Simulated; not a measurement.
System: sum formula Si2H4Cl2, charge 0, multiplicity 1. SMILES: Cl[SiH2][SiH2]Cl

Atoms: Cl1, Si2, Si3, Cl4, H5, H6, H7, H8. Bonds: Cl1-Si2, Si2-Si3, Si2-H5, Si2-H6, Si3-Cl4, Si3-H7, Si3-H8.

Optimised bond lengths (Å) and angles (degrees) at several levels: PBE/def2-TZVP with the program; r2SCAN/def2-TZVP with the program; B3LYP-D3(BJ)/def2-TZVP with the program.

```csv
coordinate,PBE/def2-TZVP,r2SCAN/def2-TZVP,B3LYP-D3(BJ)/def2-TZVP
Cl1-Si2,___,2.066,2.077
Si2-Si3,___,2.340,2.341
Si2-H5,___,1.483,1.478
Si3-Cl4,___,2.066,2.077
Cl1-Si2-Si3,___,107.8,107.6
Cl1-Si2-H5,___,108.5,108.3
```

Problem. Complete the blanks.

Solution. 
- Cl1-Si2, PBE/def2-TZVP: 2.079
- Si2-Si3, PBE/def2-TZVP: 2.351
- Si2-H5, PBE/def2-TZVP: 1.494
- Si3-Cl4, PBE/def2-TZVP: 2.079
- Cl1-Si2-Si3, PBE/def2-TZVP: 107.9
- Cl1-Si2-H5, PBE/def2-TZVP: 108.4
